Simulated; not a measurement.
Reactions of C₂H₁₀OSi₂, SMILES `C[Si](C)(O)[SiH3]`.

Calculated with an electronic-structure code (gas phase, PBE0-D4/def2-TZVP geometries, no zero-point term in ΔE). CCSD(T)/CBS is the MP2 limit (def2-TZVPP, def2-QZVPP) plus CCSD(T) − MP2 in def2-TZVPP, frozen cores. DFT in def2-TZVPP. def2 core potentials past Kr. For Ga, Sc, Se, Sn outer-core shells are correlated without core-valence functions, which leaves a few kJ/mol of doubt a bond. Scalar relativity is left out up to krypton. One conformer a species, not always the lowest.

```csv
reaction,MP2/CBS(def2) (kJ/mol),B2PLYP (kJ/mol),HF/CBS(def2) (kJ/mol),CCSD(T)/CBS(def2) (kJ/mol)
`C[Si](C)(O)[SiH3]` + `[OH][Ga]([SH])[SH]` → `C[SiH](O)[SiH3]` + `C[O][Ga]([SH])[SH]`,114,101,88,107
`C[Si](C)(O)[SiH3]` + `[F][Zn][CH2]S` → `C[Si](O)([SiH3])S` + `C[CH2][Zn][F]`,-81,-77,-75,-76
`C[Si](C)(O)[SiH3]` + `O[SiH2]N[SiH2]Cl` → `C[Si](C)(O)O` + `[SiH3][SiH2]N[SiH2]Cl`,-8,-6,-7,-9
`C[Si](C)(O)[SiH3]` + `[NH2][Sn][OH]` → `C[O][Sn][NH2]` + `C[SiH](O)[SiH3]`,111,99,88,104
`C[Si](C)(O)[SiH3]` + `N=C=[Se]` → `CN=C=[Se]` + `C[SiH](O)[SiH3]`,62,55,31,62
`C[Si](C)(O)[SiH3]` + `[OH][Sc]([F])[Cl]` → `C[Si](O)(O)[SiH3]` + `[CH3][Sc]([F])[Cl]`,96,97,83,92
```

Largest T1 diagnostic: 0.017, for `C[O][Sn][NH2]`.

Wall times of runs on species here: PBE0-D4/def2-TZVP vibrational analysis (12 runs), 19 s to 6.3 min each. They ran on 2 to 4 threads of Arm Neoverse V1 or Arm Neoverse V2 (where recorded). Some shared hosts; development build.
